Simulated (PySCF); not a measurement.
Isomers of C7H14SSi, one GFN2-xTB conformer each. Single-point energies are computed at PBE0/pcSseg-1 (PySCF, gas phase, no added dispersion term), electronic only.

Problem. Rank them by PBE0/pcSseg-1 energy, lowest first (kJ/mol).
A. `[SiH3:1][S:2][C@@:3]12[CH2:4][CH2:5][CH2:6][CH2:7][C@@H:8]1[CH2:9]2` with Si1–S2–C3–C4 -80°, S2–C3–C4–C5 163°, C3–C4–C5–C6 -50°, C4–C5–C6–C7 68°, C5–C6–C7–C8 -50°
B. `[CH3:1][CH2:2][S:3][C@@H:4]1[CH2:5][Si@H:6]1[CH:7]1[CH2:8][CH2:9]1` with C1–C2–S3–C4 -75°, C2–S3–C4–C5 -68°, C5–Si6–C7–C8 -127°
C. `[CH2:1]=[CH:2][SiH2:3][CH2:4]/[C:5]([CH3:6])=[CH:7]/[S:8][CH3:9]` with C1–C2–Si3–C4 121°, C2–Si3–C4–C5 56°, Si3–C4–C5–C6 82°, C5–C7–S8–C9 166°
D. `[CH3:1][CH2:2][C@@H:3]1[CH2:4][C@:5]12[CH2:6][C@@H:7]2[S:8][SiH3:9]` with C1–C2–C3–C4 160°, C6–C7–S8–Si9 -158°
E. `[CH3:1][C:2]#[C:3][CH2:4][CH2:5][SiH2:6][S:7][CH2:8][CH3:9]` with C3–C4–C5–Si6 -178°, C4–C5–Si6–S7 179°, C5–Si6–S7–C8 -162°, Si6–S7–C8–C9 -70°

Solution. A (0.0), E (88.1), C (111.9), D (120.7), B (161.3).

As drawn, the highest has an Si–C bond, which the lowest lacks. Neighbours about 10 kJ/mol apart or less (C=C[SiH2]C/C(C)=C/SC and CC[C@@H]1C[C@]12C[C@@H]2S[SiH3]) can change places with a better method, another conformer or zero-point energy. GFN2-xTB itself gives, in the same order: 0.0, 173.6, 267.7, 122.0, 321.0. Both levels put the same isomer lowest; measured from each level's own lowest isomer, the values differ by up to 159.7 kJ/mol (CCS[C@@H]1C[Si@H]1C1CC1: 321.0 against 161.3).

Problem. Which frontier levels, dipoles and rotational constants go with these structures?

Solution. 
```csv
SMILES,"HOMO (eV, PBE0/pcSseg-1)",LUMO (eV),dipole (D),"A, B, C (MHz)"
[SiH3]S[C@@]12CCCC[C@@H]1C2,-6.72,0.37,1.98,"1833, 848.4, 786.1"
CC#CCC[SiH2]SCC,-6.71,0.29,1.15,"4652, 312.5, 299.2"
C=C[SiH2]C/C(C)=C/SC,-5.67,-0.35,1.50,"1591, 608.0, 484.7"
CC[C@@H]1C[C@]12C[C@@H]2S[SiH3],-6.70,0.32,1.62,"1637, 709.8, 672.5"
CCS[C@@H]1C[Si@H]1C1CC1,-6.06,0.26,2.19,"3518, 460.5, 443.4"
```

Timing: 5 timed runs behind this (PBE0/pcSseg-1 NMR shielding; inputs of 23 atoms) took 50 s to 2.4 min of wall time each (median 80 s), on one thread of various Arm Neoverse and Intel Xeon processors. The hosts were shared with other jobs, which can slow a run.
